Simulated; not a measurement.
Input (r2SCAN0/def2-TZVPD):

Input:
```yaml
crystal:
  periodic: [false, false, false]
  atoms:
    - {symbol: S, position_ang: [0.99284409, -0.46476956, 0.00704070]}
    - {symbol: S, position_ang: [-0.88384757, 0.49897825, -0.00585391]}
    - {symbol: H, position_ang: [-1.74394422, -0.54733919, -0.01898866]}
basis:
  gaussian:
    orbitals: def2-TZVPD
hamiltonian:
  xc: {name: r2SCAN0}
total_charge: -1
output: {forces: true}
```

End of the output:

```
WARN dft: RAYON_NUM_THREADS=1 ignored (pool sized by the plan → 1); use --threads N
Functional definition: r2SCAN0
integrals: 0.03 GiB planned
681 factors; their error is unknown
mean field: 0.30 GiB planned
mean field evaluation 1: about -21686.2302 eV, gradient 1.8e1 eV
mean field evaluation 2: about -21685.5760 eV, gradient 2.4e1 eV
mean field evaluation 4: about -21687.1355 eV, gradient 1.1e0 eV
mean field evaluation 8: about -21687.1913 eV, gradient 9.7e-2 eV
mean field evaluation 16: about -21687.1913 eV, gradient 2.8e-5 eV
mean field -21687.19129294 eV, -796.9895799095 hartree, gradient 2.8e-5 eV, S^2 0.000000; 0 other end points of the search recorded, 0 dependent functions left out
the calculation of the forces begins
reference -21687.19130637 eV, -796.9895804028 hartree; 17, 17 occupied and 84, 84 virtual orbitals, 681 factors
Total energy: -21687.19130637 eV, -796.9895804028 hartree
Atom 0 at     0.992844    -0.464770     0.007041 Å, force    -0.554200     0.255562    -0.003949 eV/Å
Atom 1 at    -0.883848     0.498978    -0.005854 Å, force     0.365434    -0.421835     0.001374 eV/Å
Atom 2 at    -1.743944    -0.547339    -0.018989 Å, force     0.188766     0.166273     0.002575 eV/Å
Dipole moment:    -0.520890     0.082271    -0.004478 e Å
```
